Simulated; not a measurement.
Results of a calculation; reference values are marked as such.
Exchange energies: the exact (Fock) value of the Kohn-Sham orbitals and density-functional approximations, as 100 (|E| - |E exact|)/|E exact|, negative where the magnitude is too small. Species: Ca [Ar] 4s2; Ar3+ [Ne] 3s2 3p3. Code: a radial shooting solver on a logarithmic mesh with Libxc functionals. Model: non-relativistic Kohn-Sham, PBE, spin-polarised, spherical densities, point nucleus. Every spin shell is full or empty, so the densities are truly spherical. Functionals are evaluated on that one density, not self-consistently.

| functional | Ca | Ar3+ |
|---|---|---|
| exact (hartree) | -35.1892 | -29.0198 |
| LDA | -7.36 | -7.80 |
| B88 | +0.02 | -0.02 |
| revPBE | -0.15 | -0.16 |
| RPBE | -0.02 | -0.02 |
| PW86 | +0.45 | +0.44 |
| AM05 | -6.54 | -6.83 |
| B86b | +0.11 | +0.05 |
| APBE | +0.59 | +0.55 |

Run times: of two timed runs behind this, the shorter needed 0.18 s of wall time and the longer 0.23 s, on one thread of Arm Neoverse N1. The hosts were shared with other jobs.
